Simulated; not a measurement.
Species: V+. Configuration: [Ar] 3d4. All-electron calculation, non-relativistic Kohn-Sham, PBE, spin-polarised, spherical densities, point nucleus; open shells are filled with parallel spins first. Program: a radial shooting solver on a logarithmic mesh with Libxc functionals.

Normalised radial functions P(r) = r R(r), r in bohr:

r,2p up,2p down,3p up
0.002481,0.0022,0.0022,0.0008
0.003205,0.0037,0.0037,0.0013
0.004107,0.0060,0.0060,0.0021
0.005305,0.0098,0.0099,0.0035
0.006853,0.0161,0.0162,0.0057
0.008781,0.0259,0.0260,0.0092
0.01134,0.0420,0.0421,0.0150
0.01465,0.0675,0.0676,0.0240
0.01878,0.1059,0.1060,0.0376
0.02426,0.1661,0.1663,0.0590
0.03133,0.2561,0.2565,0.0908
0.04015,0.3815,0.3821,0.1350
0.05186,0.5602,0.5611,0.1974
0.067,0.7943,0.7955,0.2777
0.08585,1.0684,1.0700,0.3686
0.1109,1.3751,1.3771,0.4628
0.1433,1.6543,1.6566,0.5307
0.1836,1.8267,1.8289,0.5334
0.2371,1.8267,1.8283,0.4268
0.3063,1.6070,1.6072,0.1802
0.3925,1.2208,1.2193,-0.1776
0.5071,0.7588,0.7560,-0.5925
0.655,0.3718,0.3691,-0.9270
0.8461,0.1352,0.1337,-1.0577
1.084,0.0356,0.0350,-0.9569
1.401,0.0057,0.0056,-0.6950
1.809,0.0005,0.0005,-0.4029
2.318,0.0000,0.0000,-0.1865
2.995,0.0000,0.0000,-0.0624
3.869,0.0000,0.0000,-0.0143
4.957,0.0000,0.0000,-0.0022
6.404,0.0000,0.0000,-0.0002

2p up: eigenvalue -503.78 eV, 0 radial nodes, <r> = 0.275 bohr, 90 % of the charge inside 0.452 bohr. 2p down: eigenvalue -502.92 eV, 0 radial nodes, <r> = 0.275 bohr, 90 % of the charge inside 0.451 bohr. 3p up: eigenvalue -47.829 eV, 1 radial node at r = 0.350 bohr, <r> = 1.03 bohr, 90 % of the charge inside 1.60 bohr.

Cost: the calculation behind this needed 0.18 s of wall time on one thread (processor not recorded).
